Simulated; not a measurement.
Input (BLYP/def2-TZVPD):

Input:
```yaml
crystal:
  periodic: [false, false, false]
  atoms:
    - {symbol: Se, position_ang: [-0.00000000, -0.00000000, -1.69647763]}
    - {symbol: C, position_ang: [0.00000000, 0.00000000, 0.00000000]}
    - {symbol: Se, position_ang: [0.00000000, 0.00000000, 1.69647763]}
basis:
  gaussian:
    orbitals: def2-TZVPD
hamiltonian:
  xc: {name: BLYP}
output: {forces: true}
```

Output:

```
Functional definition: BLYP
integrals: 0.08 GiB planned
1020 factors; their error is unknown
mean field: 0.52 GiB planned
mean field evaluation 1: about -131728.6603 eV, gradient 6.7e1 eV
mean field evaluation 2: about -131678.0121 eV, gradient 1.3e2 eV
mean field evaluation 4: about -131738.1816 eV, gradient 6.6e0 eV
mean field evaluation 8: about -131738.2756 eV, gradient 1.5e-1 eV
mean field evaluation 16: about -131738.2538 eV, gradient 6.1e-6 eV
mean field -131738.25379895 eV, -4841.2915317159 hartree, gradient 3.7e-6 eV, S^2 0.000000; 0 other end points of the search recorded, 0 dependent functions left out
the calculation of the forces begins
reference -131738.25410483 eV, -4841.2915429568 hartree; 37, 37 occupied and 114, 114 virtual orbitals, 1020 factors
Total energy: -131738.25410483 eV, -4841.2915429568 hartree
Atom 0 at    -0.000000    -0.000000    -1.696478 Å, force     0.000000     0.000000    -0.705296 eV/Å
Atom 1 at     0.000000     0.000000     0.000000 Å, force     0.000000    -0.000000    -0.000000 eV/Å
Atom 2 at     0.000000     0.000000     1.696478 Å, force     0.000000     0.000000     0.705296 eV/Å
Dipole moment:     0.000000     0.000000     0.000000 e Å
```
